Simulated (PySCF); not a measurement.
## Structure from NMR data

Molecular formula: C$_{8}$H$_{7}$ClO$_{2}$. Simulated spectra:

¹H NMR (400 MHz, computed): δ 7.75 (m, 1H), 7.17 (m, 1H), 1.66 (m, 1H), 1.20 (m, 2H), 0.53 (m, 2H).

¹³C{¹H} NMR (computed): δ 163.9, 150.4, 146.6, 142.9, 131.0, 16.0, 10.1.

[PySCF: PBE0/pcSseg-1 with gauge-including orbitals; geometry: GFN2-xTB; equivalent nuclei averaged; non-relativistic; isolated molecule; one computed conformer]

Shifts are taken against calculated references (same method and geometry level): ¹H (σref 31.72) and ¹³C (σref 186.93) against TMS.

Q: Choose the structure that fits.
A. O=C(O)C1=C(Cl)[C@@H]2C=C[C@H]1C2
B. COc1cccc(C(=O)Cl)c1
C. COc1ccccc1C(=O)Cl
D. O=C(Cl)c1cc(C2CC2)co1
E. Cc1ccc(C(=O)O)c(Cl)c1

A: D. 

- Rings plus π bonds: 5 (2 rings in the answer).
- 7 carbon signals for 8 carbons: some carbons are equivalent by symmetry or fast rotation.
- Carbon types of the structure: 3 × C, 3 × CH, 2 × CH2, which accounts for all hydrogens.
- δC 163.9: carbonyl carbon.
- δC 150.4: substituted aromatic carbon next to the ring oxygen.
- δC 146.6: aromatic CH next to the ring oxygen.
- δC 142.9: substituted aromatic carbon.
- δC 131.0: aromatic CH; the aromatic region.

The others: Cc1ccc(C(=O)O)c(Cl)c1 would give 8 carbon signals, not 7; O=C(O)C1=C(Cl)[C@@H]2C=C[C@H]1C2 would give 8 carbon signals, not 7; COc1cccc(C(=O)Cl)c1 would give 8 carbon signals, not 7; COc1ccccc1C(=O)Cl would give 8 carbon signals, not 7.

Carbons that carry Cl, above all several Cl atoms, come out too deshielded, partly because spin–orbit coupling is missing. Shifts are as computed. Against solution values, carbons near 30 ppm lie about +3 ppm off and those near 130 ppm about +5 ppm; carbons on Cl a further +6 ppm. Of 1211 compounds with measured shifts, 218 miss one by over three times the rms of a fit or turn the order of signals round; such compounds aren't used in these exercises. No couplings were computed; multiplicities are counted from neighbouring protons, with m where these are inequivalent, close in shift, in a saturated or five-membered ring or joined by F or P, and br s for small geminal =CH2 splittings.

Time and hardware: 5 timed runs behind this (PBE0/pcSseg-1 NMR shielding; inputs of 18 atoms) took 49 to 68 s of wall time each (median 54 s), on one thread of Arm Neoverse V1 or Arm Neoverse V2 (where recorded). Some hosts were shared with other jobs.
